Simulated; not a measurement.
Results of a calculation; reference values are marked as such.
These are the eigenvalues of the occupied orbitals of an atom or ion with whole-number occupations (Ry). Level of theory: non-relativistic Kohn-Sham, r2SCAN, spin-polarised, spherical densities, point nucleus; meta-GGA in the generalised Kohn-Sham scheme (a radial shooting solver on a logarithmic mesh with Libxc functionals).

orbital  eigenvalue
1s        -9155.716
2s        -1623.456
2p        -1575.670
3s        -423.3127
3p        -399.4476
3d        -354.9000
4s        -112.4397
4p        -100.9586
4d        -79.47885
4f        -49.49098
5s        -24.51379
5p        -19.75799
5d        -11.28403
6s         -3.07668
6p         -1.79886
5f         -1.19601
7s         -0.25303

Which element is it, and in what charge state? The configuration may be excited. Open shells, if any, are filled with parallel spins first.

Answer. Z = 102, nobelium, charge 0: No in [Rn] 5f14 7s2. The list shows which subshells hold electrons but not how many an open one holds; the 1s level, -4577.9 hartree, gives Z - s = 95.7 by -(Z - s)^2/2, which with screening narrows Z to a few neighbours, and the depths of the outer levels then fix element, charge and occupations together.

Timing: the calculation behind this took 0.72 s (wall time) on one thread (processor not recorded).
